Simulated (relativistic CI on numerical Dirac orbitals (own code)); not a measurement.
**Calculated levels, Bh¹⁰³⁺**

Computed by Dirac-Coulomb-Breit CI, separate exchange-only KLI orbitals for each configuration, QED by a radiative potential, unscaled Slater integrals (own radial code, finite nucleus).

Configurations in the expansion (outside the closed core 1s2): 2s², 2s2p, 2p², 2p3s, 2p3p, 2s3s, 2s3p, 2s3d, 2s4s, 2s4p, 2s4d, 2s4f, 3s², 3s3p, 3p². Levels of other configurations are missing.

```
No.  Configuration  Term  J   E (Ry)    %  Landé g  Lifetime (s)  jj configuration (%)
  1            2s²    ¹S  0     0.00   98                                  closed (98)
  2           2s2p   ³P°  0    23.31  100                               2s 2p1/2 (100)
  3           2s2p   ³P°  1    26.27   68    1.213      1.02e-10        2s 2p1/2 (100)
  4            2p²    ³P  0    64.85   66               6.29e-12          2p1/2^2 (98)
  5           2s2p   ³P°  2   681.88  100    1.409      3.38e-13        2s 2p3/2 (100)
  6           2s2p   ¹P°  1   693.39   68    1.093      1.40e-15        2s 2p3/2 (100)
  7            2p²    ³P  1   716.67  100    1.432      1.86e-15     2p1/2 2p3/2 (100)
  8            2p²    ¹D  2   717.47   66    1.076      1.92e-15     2p1/2 2p3/2 (100)
  9            2p²    ³P  2  1378.68   66    1.251      9.45e-16         2p3/2^2 (100)
 10            2p²    ¹S  0  1387.23   67               9.03e-16         2p3/2^2 (100)
 11           2s3s    ³S  1  2038.95  100    1.912      4.30e-16           2s 3s (100)
 12           2s3s    ¹S  0  2044.37   99               5.10e-16            2s 3s (99)
 13           2s3p   ³P°  1  2048.87   66    1.244      3.25e-16         2s 3p1/2 (99)
 14           2s3p   ³P°  0  2049.49  100               3.28e-14        2s 3p1/2 (100)
 15           2p3s   ³P°  0  2066.69  100               5.50e-16        2p1/2 3s (100)
 16           2p3s   ³P°  1  2066.91   66    1.245      4.71e-16         2p1/2 3s (99)
 17           2p3p    ³D  1  2071.47   74    0.577      2.12e-16     2p1/2 3p1/2 (100)
 18           2p3p    ³P  0  2080.47   66               2.05e-16      2p1/2 3p1/2 (99)
 19           2s3p   ³P°  2  2245.03  100    1.442      8.06e-15        2s 3p3/2 (100)
 20           2s3p   ¹P°  1  2246.02   67    1.153      4.79e-16        2s 3p3/2 (100)
 21           2s3d    ³D  1  2248.50  100    0.487      1.07e-16        2s 3d3/2 (100)
 22           2s3d    ³D  2  2248.63   62    1.046      1.02e-16        2s 3d3/2 (100)
 23           2p3p    ³D  2  2270.83   50    1.108      7.48e-16     2p1/2 3p3/2 (100)
 24           2p3p    ³P  1  2271.08   50    1.485      6.58e-16     2p1/2 3p3/2 (100)
 25           2s3d    ³D  3  2291.09  100    1.285      1.33e-16        2s 3d5/2 (100)
 26           2s3d    ¹D  2  2292.93   62    1.045      1.30e-16        2s 3d5/2 (100)
 27           2s4s    ³S  1  2718.74  100    1.924      6.34e-16           2s 4s (100)
 28           2s4s    ¹S  0  2720.69  100               7.21e-16           2s 4s (100)
 29           2s4p   ³P°  1  2722.52   66    1.255      4.88e-16        2s 4p1/2 (100)
 30           2s4p   ³P°  0  2722.75  100               1.32e-15        2s 4p1/2 (100)
```

Energies count from the lowest computed level; ° marks odd parity; lifetimes are radiative, by E1, M1, E2, M2 decay to levels of this space only; some are left blank where a channel outside the calculation adds to the decay or the decay crosses a small, uncertain gap. Filled j subshells are mostly left out of the jj labels.

The mean weight of the leading LS term, summed over parents, in these 30 levels is 81 %, and that of the leading jj configuration (from the same eigenvectors) 100 %, so jj coupling describes them better and the LS labels are nominal.

At this charge energies of transitions that change n are usually good to better than 1 %, and those within a shell (Δn = 0) to a few per cent.

LS names give the leading component of a level, which can be under half, so a name can repeat, a term be missing and a line seem to break the LS rules.

Timing: the run behind this took 1.1 s on one thread (processor not recorded).
